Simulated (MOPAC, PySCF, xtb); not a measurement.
Stepwise substitution at one centre (Sn CH3-C2H5). Isolated molecules, 0 K electronic values unless said otherwise. One relaxed conformer stands for each flexible species; it need not be the lowest. Strings in code marks are SMILES.

Quantity: redistribution energy (mixed species minus the weighted end members), in kJ/mol. Semi-empirical values (MOPAC) are differences of heats of formation.

Level 1: PBE-D3(BJ)/def2-TZVP // B3LYP-D3(BJ)/def2-SVP (PySCF)
Level 2: PBE/6-31G* (LANL2DZ on Sn) // B3LYP-D3(BJ)/def2-SVP (PySCF)
Level 3: GFN2-xTB (xtb)
Level 4: PM3 // B3LYP-D3(BJ)/def2-SVP (MOPAC)

| species | level 2 | level 3 | level 4 |
|---|---|---|---|
| 1 of 4 CH3 replaced by C2H5: `[CH3][Sn]([CH3])([CH2]C)[CH3]` (C–C–Sn–C torsion 60°) | -0.69 | -0.48 | 0.37 |
| 3 of 4 CH3 replaced by C2H5: `[CH2](C)[Sn]([CH2]C)([CH2]C)[CH3]` | -0.73 | -1.06 | 0.98 |
| 2 of 4 CH3 replaced by C2H5: `[CH3][Sn]([CH2]C)([CH2]C)[CH3]` (C–C–Sn–C torsion -60°, C–Sn–C–C torsion 60°) | -1.20 | -0.86 | 0.52 |

Question: What does level 1 give for each?

Answer: 
- 1 of 4 CH3 replaced by C2H5: `[CH3][Sn]([CH3])([CH2]C)[CH3]` (C–C–Sn–C torsion 60°): -0.26
- 3 of 4 CH3 replaced by C2H5: `[CH2](C)[Sn]([CH2]C)([CH2]C)[CH3]`: -0.12
- 2 of 4 CH3 replaced by C2H5: `[CH3][Sn]([CH2]C)([CH2]C)[CH3]` (C–C–Sn–C torsion -60°, C–Sn–C–C torsion 60°): -0.50
